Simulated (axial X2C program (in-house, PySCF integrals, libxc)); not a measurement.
# Ω levels of PaNC⁺ from open-shell CI on f1 s1 d(πδ)1

Computed with an in-house all-electron X2C program for linear molecules (integrals from PySCF): two-component X2C with atomic mean-field Coulomb and Gaunt terms, basis Pa dyall-v3z, N dyall-v3z, C dyall-v3z (cores contracted in-house). Orbitals come from Hartree–Fock averaged over the configuration Pa f1 s1 d(πδ)1; CI then distributes these electrons over the f, s, d(πδ) shells of Pa.

Pa–N–C held linear, bonds 2.181 and 1.170 Å (the second held) (near the minimum of the configuration average).

Active spinors (ω > 0):

```
shell    ω  ε (eV)                    character
    f  1/2   -2.37                     94% Pa f
    f  5/2   -2.37                    100% Pa f
    f  3/2   -2.34                     98% Pa f
    f  1/2   -1.90                     95% Pa f
    f  7/2   -1.87                    100% Pa f
    f  5/2   -1.84                     99% Pa f
    f  3/2   -1.76                     96% Pa f
    s  1/2   -8.52  70% Pa s, 22% Pa d, 3% Pa p
d(πδ)  3/2   -5.21                     98% Pa d
d(πδ)  1/2   -4.94   83% Pa d, 7% Pa p, 4% Pa f
d(πδ)  5/2   -4.94                     99% Pa d
d(πδ)  3/2   -4.70   86% Pa d, 5% Pa f, 3% Pa p
```

Lowest levels of this model:

| Ω | energy (cm⁻¹) | g∥ | configuration |
| --- | --- | --- | --- |
| 7/2 | 0 | 4.37 | 97% f1 s1 d(πδ)1 |
| 9/2 | 1899 | 8.39 | 96% f1 s1 d(πδ)1 |
| 5/2 | 2143 | 2.67 | 85% f1 s1 d(πδ)1 + 7% f1 s2 |
| 1/2 | 2227 | 1.21 | 91% f1 s1 d(πδ)1 + 7% f1 d(πδ)2 |
| 3/2 | 2680 | 2.98 | 85% f1 s1 d(πδ)1 + 11% f1 d(πδ)2 |
| 1/2 | 3068 | 0.44 | 89% f1 s1 d(πδ)1 + 8% f1 d(πδ)2 |
| 3/2 | 3243 | 1.70 | 79% f1 s1 d(πδ)1 + 11% f1 d(πδ)2 |
| 5/2 | 3393 | 4.59 | 63% f1 s1 d(πδ)1 + 24% f1 d(πδ)2 |
| 7/2 | 3443 | 6.35 | 86% f1 s1 d(πδ)1 + 11% f1 d(πδ)2 |
| 9/2 | 4675 | 7.01 | 79% f1 d(πδ)2 + 17% f1 s1 d(πδ)1 |
| 11/2 | 4737 | 12.16 | 95% f1 s1 d(πδ)1 |
| 9/2 | 4982 | 9.51 | 74% f1 s1 d(πδ)1 + 22% f1 d(πδ)2 |
| 3/2 | 5034 | 1.96 | 44% f1 s1 d(πδ)1 + 30% f1 s2 |
| 1/2 | 5239 | 1.06 | 61% f1 s1 d(πδ)1 + 12% f2 s1 |
| 7/2 | 5328 | 6.14 | 72% f1 s1 d(πδ)1 + 20% f1 d(πδ)2 |
| 5/2 | 5553 | 4.90 | 66% f1 s1 d(πδ)1 + 21% f1 d(πδ)2 |
| 5/2 | 5575 | 3.81 | 54% f1 s1 d(πδ)1 + 19% f1 d(πδ)2 |
| 1/2 | 5633 | 1.26 | 44% f1 s1 d(πδ)1 + 26% f1 s2 |
| 3/2 | 5689 | 3.95 | 76% f1 s1 d(πδ)1 + 12% f2 s1 |
| 7/2 | 5789 | 7.30 | 71% f1 s1 d(πδ)1 + 21% f1 d(πδ)2 |
| 9/2 | 6833 | 9.83 | 92% f1 s1 d(πδ)1 |
| 11/2 | 7536 | 10.25 | 93% f1 d(πδ)2 |
| 13/2 | 8025 | 15.96 | 95% f1 s1 d(πδ)1 |
| 11/2 | 9511 | 13.50 | 85% f1 s1 d(πδ)1 + 13% f1 d(πδ)2 |
| 13/2 | 10211 | 14.23 | 92% f1 d(πδ)2 |
| 11/2 | 10887 | 12.46 | 57% f1 d(πδ)2 + 29% f1 s1 d(πδ)1 |
| 13/2 | 13465 | 14.84 | 93% f1 d(πδ)2 |
| 15/2 | 13648 | 17.98 | 93% f1 d(πδ)2 + 7% f2 d(πδ)1 |
| 13/2 | 15989 | 14.59 | 93% f1 d(πδ)2 |

g∥ is the magnitude of 2⟨Lz + ge Sz⟩ for the +Ω component.

**Question.** From Ω and g∥ of the lowest level, whose 2⟨Lz + ge Sz⟩ is positive, find ⟨Sz⟩ and ⟨Lz⟩ (ge = 2.0023).

**Answer.** Ω = ⟨Lz⟩ + ⟨Sz⟩ = 7/2 and ⟨Lz⟩ + ge⟨Sz⟩ = 2.185, so ⟨Sz⟩ = -1.31 and ⟨Lz⟩ = 4.81.

Occupations of the active spinors in the lowest level by ω, shell by shell in order of energy: -7/2: 0.00; -5/2: 0.00 0.00 0.00; -3/2: 0.00 0.00 0.00 0.00; -1/2: 0.00 0.00 0.98 0.01; 1/2: 0.00 0.00 0.00 0.01; 3/2: 0.02 0.00 0.98 0.00; 5/2: 0.99 0.00 0.00; 7/2: 0.00. The leading determinant has weight 0.96 among 143.

This point took 5.6 s on 1 thread of AMD EPYC 9R45 96-Core Processor (Zen 5), with other jobs on the host.

There is no dynamic correlation: spin–orbit spacings and, for f shells, spacings inside one term are the most reliable numbers, splittings between terms come out too wide, and energies between configurations are not reliable, so the lowest level need not be the ground state of the molecule. At most 4 roots were kept for each Ω > 0 (twice that for Ω = 0) within 2.2 eV of the lowest, so higher up levels can be missing between those listed; levels with Ω > 0 are doubly degenerate and listed once, Ω = 0 levels singly. Some active spinors are only partly of the character that their shell is named for, so the shell names and counts are nominal. The molecule was held linear; bending was not examined.
